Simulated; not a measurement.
Hg4+, configuration [Xe] 4f14 5d8. Calculated with a radial shooting solver on a logarithmic mesh with Libxc functionals: scalar-relativistic Kohn-Sham, PBEsol, spin-unpolarised, spherical densities, finite nucleus; Fermi nuclear charge, rms radius 5.4648 fm.

Unscreened Slater integrals over Kohn-Sham orbitals (hartree). Empty in this configuration: 6s.

F0(5d,5d): 0.67424
F2(5d,5d): 0.35532
F4(5d,5d): 0.23776
F0(5d,5p): 0.75338
F2(5d,5p): 0.38123
G1(5d,5p): 0.46329
G3(5d,5p): 0.28856
F0(5d,4f): 0.86460
F2(5d,4f): 0.20995
F4(5d,4f): 0.098789
G1(5d,4f): 0.066314
G3(5d,4f): 0.064221
G5(5d,4f): 0.051903
F0(5d,5s): 0.78441
G2(5d,5s): 0.30883
F0(5d,6s): 0.49609
G2(5d,6s): 0.11318
F0(5p,5p): 0.87628
F2(5p,5p): 0.47332
F0(5p,4f): 1.0794
F2(5p,4f): 0.33553
G2(5p,4f): 0.12333
G4(5p,4f): 0.10580
F0(5p,5s): 0.93096
G1(5p,5s): 0.62167
F0(5p,6s): 0.51978
G1(5p,6s): 0.045486
F0(4f,4f): 1.8957
F2(4f,4f): 0.94612
F4(4f,4f): 0.60351
F6(4f,4f): 0.43714
F0(4f,5s): 1.2038
G3(4f,5s): 0.16057
F0(4f,6s): 0.55875
G3(4f,6s): 0.018912
F0(5s,5s): 1.0011
F0(5s,6s): 0.52898
G0(5s,6s): 0.026290
F0(6s,6s): 0.42709

Derived for the open shells (J is the average intra-shell exchange parameter used in DFT+U). 5d: Racah B = F2/49 - 5 F4/441 = 0.004556 hartree, C = 35 F4/441 = 0.01887 hartree, C/B = 4.14, F4/F2 = 0.669, J = (F2 + F4)/14 = 0.04236 hartree.

The run behind this needed 0.16 s on one thread of Arm Neoverse V1. The host was shared with other jobs, which can slow a run.
